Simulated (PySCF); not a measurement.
Record of a relaxation.

Species: C4H11BO2.
SMILES with atom numbers: `[CH3:1][O:2][BH:3][O:4][CH:5]([CH3:6])[CH3:7]` (hydrogens: H8, H9, H10 on C1; H11 on B3; H12 on C5; H13, H14, H15 on C6; H16, H17, H18 on C7)

Computed by this run: PBE0-D3(BJ)/def2-SVP geometry optimisation, gas phase (PySCF 2.14.0); density fitting, grid level 1; the optimiser is geomeTRIC in internal coordinates, started from a GFN2-xTB structure with every atom displaced at random (about 0.01 Å). 4 of its 8 geometries are shown. The frame can shift and turn from step to step; on so coarse a grid that alone can change the energy by a few meV, and forces under 0.02 eV/Å are noise.

Step 0: E = -9083.1093 eV, largest atomic force 3.798 eV/Å
```
atom  x, y, z in Å  |  force x, y, z in eV/Å
C1      2.755   -0.083   -0.446   -1.571   1.471  -0.235
O2      1.355   -0.111   -0.174    0.600   0.114  -0.380
B3      0.774   -1.060    0.604    2.844   0.032  -0.387
O4     -0.484   -1.092    0.873   -3.778   0.298   0.249
C5     -1.501   -0.188    0.389    0.818   0.593   0.259
C6     -1.601   -0.214   -1.126   -0.400  -0.350   0.645
C7     -1.218    1.233    0.901   -1.090  -0.661   0.126
H8      2.896   -0.136   -1.536    0.159  -0.163   0.032
H9      3.275   -0.859    0.069    0.624  -0.983   0.474
H10     3.127    0.902   -0.102    0.129  -0.243  -0.096
H11     1.426   -1.918    1.123    0.493  -0.345   0.108
H12    -2.437   -0.543    0.838   -0.092  -0.141   0.025
H13    -1.795   -1.228   -1.470   -0.031  -0.392  -0.174
H14    -2.438    0.409   -1.452   -0.108   0.214  -0.112
H15    -0.675    0.134   -1.558    0.500   0.287  -0.361
H16    -1.137    1.250    1.992    0.020  -0.042   0.207
H17    -2.041    1.905    0.611    0.000  -0.023   0.022
H18    -0.309    1.609    0.477    0.882   0.335  -0.399
```

Step 2: E = -9083.2894 eV, largest atomic force 0.740 eV/Å
```
atom  x, y, z in Å  |  force x, y, z in eV/Å
C1      2.768   -0.202   -0.534    0.053  -0.052   0.024
O2      1.405   -0.132   -0.220   -0.317   0.114  -0.111
B3      0.793   -1.059    0.557   -0.271  -0.212   0.472
O4     -0.530   -1.053    0.883    0.524   0.260  -0.454
C5     -1.494   -0.102    0.439   -0.111  -0.008   0.086
C6     -1.700   -0.153   -1.066    0.053  -0.064   0.060
C7     -1.173    1.291    0.952    0.035   0.023  -0.035
H8      2.897   -0.380   -1.614   -0.006   0.015   0.004
H9      3.279   -1.012    0.016   -0.057   0.032  -0.015
H10     3.256    0.754   -0.283   -0.024  -0.004  -0.004
H11     1.450   -1.947    1.054    0.038  -0.103  -0.026
H12    -2.433   -0.433    0.917    0.015   0.004   0.004
H13    -1.914   -1.184   -1.387    0.004  -0.001  -0.008
H14    -2.553    0.478   -1.355    0.015   0.002   0.006
H15    -0.807    0.202   -1.598    0.048   0.014  -0.022
H16    -1.019    1.272    2.041   -0.004   0.000   0.002
H17    -2.003    1.980    0.734   -0.003  -0.008   0.003
H18    -0.263    1.684    0.475    0.007  -0.012   0.012
```

Step 5: E = -9083.3113 eV, largest atomic force 0.113 eV/Å
```
atom  x, y, z in Å  |  force x, y, z in eV/Å
C1      2.712   -0.193   -0.552    0.007  -0.040   0.019
O2      1.352   -0.149   -0.217   -0.040   0.019  -0.031
B3      0.780   -1.079    0.592   -0.039  -0.033   0.082
O4     -0.534   -1.053    0.900    0.104   0.008  -0.043
C5     -1.484   -0.098    0.443   -0.027  -0.001   0.006
C6     -1.647   -0.156   -1.067    0.001   0.009   0.000
C7     -1.160    1.293    0.958    0.004   0.010  -0.009
H8      2.827   -0.374   -1.632    0.002   0.000  -0.013
H9      3.243   -0.990   -0.004   -0.007   0.016  -0.015
H10     3.184    0.772   -0.315    0.001   0.016   0.012
H11     1.447   -1.970    1.075    0.003  -0.008  -0.008
H12    -2.433   -0.422    0.902    0.000   0.007  -0.004
H13    -1.859   -1.186   -1.390    0.000  -0.001   0.003
H14    -2.488    0.481   -1.382    0.003   0.000  -0.003
H15    -0.736    0.191   -1.573   -0.001  -0.002   0.002
H16    -1.032    1.276    2.051   -0.003  -0.003  -0.002
H17    -1.979    1.987    0.720    0.000   0.008  -0.002
H18    -0.234    1.674    0.502   -0.008  -0.006   0.005
```

Step 7: E = -9083.3119 eV, largest atomic force under 0.02 eV/Å
```
atom  x, y, z in Å  |  force x, y, z in eV/Å
C1      2.705   -0.195   -0.555   -0.002   0.007   0.003
O2      1.346   -0.154   -0.217    0.004  -0.010  -0.013
B3      0.779   -1.082    0.599    0.004   0.006   0.005
O4     -0.533   -1.052    0.904   -0.007  -0.001   0.006
C5     -1.483   -0.097    0.444   -0.001   0.003  -0.004
C6     -1.641   -0.156   -1.066   -0.002   0.001  -0.001
C7     -1.158    1.295    0.958   -0.002  -0.001   0.002
H8      2.818   -0.368   -1.638   -0.001   0.003   0.001
H9      3.239   -0.994   -0.014    0.001  -0.005   0.000
H10     3.176    0.771   -0.312    0.002  -0.003   0.002
H11     1.448   -1.972    1.081    0.000   0.001  -0.001
H12    -2.434   -0.419    0.901    0.002  -0.002   0.002
H13    -1.853   -1.186   -1.389   -0.001   0.000   0.000
H14    -2.479    0.482   -1.386    0.000   0.000   0.000
H15    -0.727    0.189   -1.570    0.000  -0.001   0.000
H16    -1.036    1.280    2.051   -0.001   0.001   0.000
H17    -1.975    1.991    0.714    0.001   0.000  -0.002
H18    -0.230    1.673    0.505    0.002   0.000   0.000
```

**Question.** Summarise the path.

**Answer.** The energy falls by 19.55 kJ/mol from step 0 to step 7; nine tenths of that is first reached at step 3. It falls at every step. The largest force goes from 3.798 to under 0.02 eV/Å. Among the bonds B3–O4 changes most, from 1.287 to 1.348 Å; the atoms move by 0.050 Å rms after alignment.

**Question.** Follow the three bonds and two angles with the largest change from start to end.

**Answer.** 
```
step  E above end (kJ/mol)  largest force (eV/Å)  B3–O4 (Å)  C1–H9 (Å)  C7–H18 (Å)  H8–C1–H9 (°)  O2–C1–H10 (°)
   0                 19.55                 3.798      1.287      1.067       1.071         112.4          106.7
   1                  3.04                 1.329      1.379      1.115       1.104         108.2          110.3
   2                  2.17                 0.740      1.363      1.105       1.100         108.4          109.7
   3                  1.12                 0.351      1.345      1.097       1.097         108.7          109.1
   4                  0.33                 0.206      1.348      1.101       1.099         108.6          109.4
   5                  0.06                 0.113      1.350      1.104       1.100         108.6          109.7
   6                  0.01                 0.023      1.348      1.103       1.099         108.6          109.6
   7                  0.00            under 0.02      1.348      1.103       1.099         108.6          109.6
```

The cost below is that of the whole optimisation. On Arm Neoverse N1, one thread, shared host with 64 logical CPUs at a one-minute load of 60, this took 2.2 min and 0.62 GiB of memory at its peak.
